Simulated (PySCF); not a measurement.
Geometry:
```tsv
atom	x (Å)	y (Å)	z (Å)
In1	0.018	0.005	0.006
N2	0.003	-0.001	2.638
C3	-0.001	-0.008	3.792
C4	-0.008	-0.015	5.242
H5	-1.041	-0.065	5.613
H6	0.464	0.902	5.625
H7	0.548	-0.885	5.617
N8	0.026	0.003	-2.628
C9	0.007	0.001	-3.782
C10	-0.020	0.000	-5.232
H11	-1.057	0.077	-5.588
H12	0.420	-0.931	-5.616
H13	0.554	0.852	-5.620
H14	1.759	0.035	0.017
H15	-0.880	1.498	0.001
H16	-0.832	-1.516	-0.001
```

PySCF 2.14.0 with density-fitted response routines calculation with GIAO KT2/pcSseg-1 (def2-TZVP on In) shieldings and coordinates at the PBE0-D3(BJ)/def2-SVP level; fast rotation and ring inversion assumed for equivalent nuclei, scalar relativity only through the core potential, in vacuum, a single conformation.

Shifts are taken against calculated references (same method and geometry level): 13C (σref 183.22), 1H (σref 31.18) against TMS; NH3 for 15N (σref 264.30).

```json
{"atoms": "C4/C10", "nucleus": "13C", "count": "2", "δ (ppm)": "?"}
{"atoms": "H5/H6/H7/H11/H12/H13", "nucleus": "1H", "count": "6", "δ (ppm)": "1.89"}
{"atoms": "H14/H15/H16", "nucleus": "1H", "count": "3", "δ (ppm)": "?"}
{"atoms": "N2/N8", "nucleus": "15N", "count": "2", "δ (ppm)": "260.0"}
{"atoms": "C3/C9", "nucleus": "13C", "count": "2", "δ (ppm)": "108.7"}
```

Task: Estimate the values marked ?.

Result: 
- C4/C10: 1.8 ppm, carbon bonded to C, 3 H
- H14/H15/H16: 4.85 ppm, hydrogen on a In bonded to 2 N

In is described by an effective core potential, so it has no shielding of its own here; spin–orbit effects on the atoms bonded to it, which can be large, are absent, and the values of these neighbours are rough. Shifts are as computed, not scaled to solution data. Of 1211 compounds with measured shifts, 218 miss one by over three times the rms of a fit or turn the order of signals round; such compounds aren't used in these exercises. Experimental scales use liquid or dissolved standards, which lie at an offset from isolated NH3 (liquid NH3: subtract about 20 ppm). Unscaled 15N shifts of sp2 nitrogen come out 20 to 40 ppm too high even then.

Time and hardware: the KT2/pcSseg-1 In:def2-TZVP NMR shielding run behind this (16 atoms in its input) took 97 s of wall time on one thread of AMD EPYC, with a peak memory of 1.1 GiB. The host was shared with other jobs.
